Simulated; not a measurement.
`COC[SeH]` + `[OH][Ta]([OH])([OH])([F])[F]` → `C[O][Ta]([OH])([OH])([F])[F]` + `OC[SeH]`  (substitution at a C–O bond)

Computed with an electronic-structure code on PBE0-D4/def2-TZVP structures; ΔE is electronic, products minus reactants. CCSD(T)/CBS adds triple-zeta CCSD(T) − MP2 to the extrapolated MP2 energy (def2 sets, frozen cores). Functionals use def2-TZVPP. B3LYP here is the variant with VWN-RPA as its local correlation; programs differ in this. Elements past krypton have def2 core potentials. For Se, Ta outer-core shells are correlated without core-valence functions, which leaves a few kJ/mol of doubt a bond. Scalar relativity is left out up to krypton. One conformer a species, not always the lowest.

`COC[SeH]`:

Cartesian coordinates in Å:
```
C 0.963 0.245 0.895
O 0.472 0.956 -0.213
C -0.715 0.466 -0.714
Se -0.599 -1.278 -1.648
H 1.229 -0.782 0.617
H 1.856 0.765 1.240
H 0.224 0.216 1.707
H -1.483 0.354 0.059
H -1.061 1.160 -1.477
H -0.886 -2.102 -0.467
```

`[OH][Ta]([OH])([OH])([F])[F]`:

```xyz
9

O    -1.634   -0.579   -0.389
Ta    0.013    0.303   -0.023
O     0.762   -0.257   -1.639
O     1.343   -0.599    0.998
F     0.202    2.129   -0.401
F    -0.766    0.803    1.656
H    -2.328   -0.571    0.276
H     1.129   -0.633   -2.434
H     1.280   -0.596    1.957
```

`C[O][Ta]([OH])([OH])([F])[F]`:

Cartesian coordinates in Å:
```
C -0.335 -1.941 -1.086
O -0.003 -0.873 -0.263
Ta 0.329 0.679 0.702
O 1.179 1.498 -0.798
O -1.535 0.966 0.994
F 1.365 -0.170 2.018
F 0.611 2.342 1.621
H 0.049 -1.765 -2.095
H -1.422 -2.050 -1.132
H 0.100 -2.864 -0.694
H 1.470 2.411 -0.716
H -1.808 1.767 1.449
```

`OC[SeH]`:

Z-matrix (Å, degrees):
```
C
Se 1 1.972
O 1 1.389 2 115.1
H 1 1.089 2 105.2 3 -117.8
H 1 1.093 2 106.5 3 126.5
H 2 1.469 1 94.9 3 -93.9
H 3 0.961 1 109.0 2 57.7
```

Is it downhill or uphill in electronic energy at CCSD(T)/CBS, and by how much? (An estimate is asked.)

The calculation gave: Nearly level: ΔE = -1.1 kJ/mol.

What do these levels give: PBE-D4, r2SCAN-D4, PBE0-D4, ωB97M-V, PBE, PBE0, B3LYP, HF/def2-TZVPP, HF/def2-QZVPP, SCS-MP2/def2-QZVPP, MP2/CBS(def2), CCSD/CBS(def2)? (An estimate is asked.)

The program gave: PBE-D4 -3.5, r2SCAN-D4 -1.1, PBE0-D4 -2.6, ωB97M-V 0.6, PBE -5.4, PBE0 -4.1, B3LYP -6.3, HF/def2-TZVPP -4.7, HF/def2-QZVPP -5.1, SCS-MP2/def2-QZVPP -3.1, MP2/CBS(def2) -0.8, CCSD/CBS(def2) -1.1 kJ/mol.

Largest T1 diagnostic among the species: 0.018.

The D4 term adds +3.3 kJ/mol with B3LYP and +1.6 kJ/mol with PBE0; it sums over pairs of atoms, weighted by their polarisabilities, and B3LYP, whose exchange is more repulsive, gets the larger term.

Wall-clock times of runs on species here (7 to 12 atoms): PBE-D4/def2-TZVPP single point (4 runs), 1.8 to 4.6 s each on 2 to 4 threads, plus one NVIDIA H100 GPU for one of the runs; r2SCAN-D4/def2-TZVPP single point (4 runs), 2.9 to 7.5 s each on 2 to 4 threads, plus one NVIDIA H100 GPU for one of the runs; B97M-V/def2-TZVPP single point, 7 s on 2 threads; MP2/def2-QZVPP single point (4 runs), 3.5 to 16 s each on 2 to 4 threads, plus one NVIDIA H100 GPU for 2 of the runs; PBE0-D4/def2-TZVP relaxation (4 runs), 16 to 25 s each on 2 to 4 threads, plus one NVIDIA H100 GPU for 2 of the runs; PBE0-D4/def2-TZVP vibrational analysis, 61 s on 2 threads. They ran on AMD EPYC 7R13 or Arm Neoverse V2. The hosts and some GPUs were shared, so the times are rough. The program was a development build.
